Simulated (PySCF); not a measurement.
Species: CH3F3SeSi.
Atom-mapped SMILES: `[F:1][C:2]([F:3])([F:4])[Se:5][SiH3:6]` (hydrogens: H7, H8, H9 on Si6)

Cartesian coordinates in Å at the PBE0-D3(BJ)/def2-SVP level; atoms count from 1:
```
atom  x, y, z in Å
F1    -1.035    1.354    0.706
C2    -1.493    0.472   -0.176
F3    -2.696    0.863   -0.570
F4    -1.617   -0.692    0.455
Se5   -0.335    0.342   -1.758
Si6    1.512   -0.465   -0.657
H7     1.996    0.513    0.357
H8     1.215   -1.774   -0.010
H9     2.510   -0.630   -1.751
```

Linear response at CAM-B3LYP/def2-SVPD (PySCF, frozen core in the response, non-relativistic). The CAM-B3LYP/def2-SVPD calculation is non-relativistic and has no spin–orbit coupling, an omission that weighs most on selenium.

Static isotropic polarisability: 71.21 au (10.55 Å³), principal values 60.7, 68.7, 84.3 au.

Question: What is the polarisability at 1064 nm and at the sodium D line?

Answer: 71.90 au at 1064 nm (+1.0 %), 73.54 au at 589.3 nm (+3.3 %). The rise at 589.3 nm is 3.37 times that at 1064 nm; a pure ω² law gives 3.26. The lowest singlet lies at 250 nm, shorter than both wavelengths.

Question: What is the isotropic C6 coefficient between two such molecules, C6 = (3/π)∫α(iω)² dω?

Answer: 1923 au (Eh·bohr⁶) by a ten-point quadrature over imaginary frequencies, which is 1150 eV·Å⁶ or 111 J·nm⁶/mol.

Question: Which effective excitation energy ω̄ makes London's formula C6 = (3/4)α²ω̄ exact here?

Answer: ω̄ = 4·C6/(3α²) = 0.506 Eh = 13.8 eV. A one-pole form α(ω) = α/(1 − ω²/ω̄²) fitted to the 1064 nm value gives 11.9 eV. London's choice of the ionisation energy (9.77 eV, ΔSCF at the same level) gives C6 = 1370 au, 29 % too low.

Question: What molar refraction at the D line follows from R = (4π/3)·N_A·α′, with α′ the polarisability volume?

Answer: α′ = 10.90 Å³ gives R = 27.49 cm³/mol, for isolated, non-vibrating species.

Question: How anisotropic is the static polarisability, by Δα² = ½[(α1 − α2)² + (α2 − α3)² + (α3 − α1)²]?

Answer: Δα = 20.7 au, or 0.29 of the isotropic value.

Question: What n − 1 at the D line would an ideal gas of it have at 273.15 K and 1 atm (2.6868 × 10¹⁹ cm⁻³), by n − 1 = 2π·N·α′?

Answer: 18.40 × 10⁻⁴, a formal value whether or not that pressure can be reached.

Question: The lowest 10 singlets have (eV, f): 4.97, 0.002; 6.02, 0.019; 7.03, 0.010; 7.07, 0.004; 7.19, 0.012; 7.55, 0.038; 7.81, 0.020; 8.00, 0.124; 8.11, 0.000; 8.18, 0.293. What share of the static polarisability do they carry in the sum over states α = Σ f/ω²?

Answer: 6.23 au, 8.8 % of α; the largest term, 3.24 au, is that of the state at 8.18 eV. Their oscillator strengths add up to 0.52. Higher states carry the rest.

Question: How many electrons N does the Slater–Kirkwood formula C6 = (3/4)·√N·α^(3/2) need to give this C6?

Answer: N = (4·C6/3)²/α³ = 18.2; the species has 84 electrons in all.

Question: What three-body coefficient follows from the one-pole estimate C9 = (3/4)·α·C6?

Answer: 103000 au. This is an estimate from the two numbers above, not a computed integral.

The TDDFT CAM-B3LYP/def2-SVPD run behind this (9 atoms in its input) took 52 s of wall time on one thread of Arm Neoverse V1, with a peak memory of 0.93 GiB. The host was shared with other jobs, which can slow a run.
